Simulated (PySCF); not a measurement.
Estimate the missing entries of this data sheet.

Compound: Hf(C5H4I)Cl3, C₅H₄Cl₃HfI (singlet state).
SMILES: `[Cl][Hf+]1234([Cl])([Cl])<-[cH]5[cH]->1[cH]->2[c-]->3(I)[cH]->45`

```csv
property,level,value
"rotational constants A, B, C",PBE0-D3(BJ)/def2-SVP,?
dipole moment,B3LYP/def2-SVPD,?
HOMO energy,B3LYP/def2-SVPD,-7.22 eV
LUMO energy,B3LYP/def2-SVPD,?
lowest singlet excitation,TDDFT B3LYP/def2-SVPD,"4.26 eV (291 nm, f = 0.002)"
strongest line among the 10 lowest singlet transitions,TDDFT B3LYP/def2-SVPD,?
lowest triplet excitation (Tamm–Dancoff),TDA B3LYP/def2-SVPD,?
static isotropic polarisability,B3LYP/def2-SVPD,165.4 au
vertical ionisation energy,ΔSCF B3LYP/def2-SVPD,8.99 eV
13C chemical shifts (computed TMS as zero) by class,"GIAO B3LYP/pcSseg-1 (def2-TZVP on Hf, def2-TZVP on I)",?
1H chemical shifts (computed TMS as zero) by class,"GIAO B3LYP/pcSseg-1 (def2-TZVP on Hf, def2-TZVP on I)","6.66 (2 H), 6.52 (2 H) ppm"
```

Gas-phase values; electronic properties from PySCF, density fitting. Isolated species at its PBE0-D3(BJ)/def2-SVP geometry, gas phase. Atoms past krypton carry effective core potentials; spin–orbit coupling is left out. Atoms bound to Hf and I lack the heavy atom's spin–orbit term in their shielding, so their NMR values are less reliable.

Question: The dipole moment?

Answer: 3.91 D.

Question: Give the LUMO energy.

Answer: -2.14 eV.

Question: Give the strongest line among the 10 lowest singlet transitions.

Answer: S2 at 4.32 eV (287 nm, f = 0.071).

Question: Give the 13C chemical shifts (computed TMS as zero) by class.

Answer: 128.9 (2 C), 121.7 (2 C), 118.3 (1 C) ppm.

Question: Give the lowest triplet excitation (Tamm–Dancoff).

Answer: 3.87 eV.

Question: What are the rotational constants A, B, C?

Answer: 0.751, 0.251, 0.243 GHz.

The polarisability is 24.51 Å³ as a volume (1 au = 0.148185 Å³). No computed singlet falls in the visible range (750 to 380 nm, 1.65 to 3.26 eV); S1 lies 1.00 eV above its blue end. In wavenumbers S1 is 34300 cm⁻¹ (1 eV = 8065.54 cm⁻¹). The ΔSCF ionisation energy exceeds −ε(HOMO) by 1.77 eV with B3LYP. The rotational constants make it an asymmetric top with κ = (2B − A − C)/(A − C) = -0.97, nearer the prolate limit (−1).

Cost: 3 timed runs behind this (inputs of 14 atoms) needed 59 s to 8.9 min of wall time each, on one thread of Intel Xeon 6975P-C. Among them: PBE0-D3(BJ)/def2-SVP geometry optimisation, 5.7 min; TDDFT B3LYP/def2-SVPD, 8.9 min. Each time covers all that its run computed. The hosts were shared with other jobs.
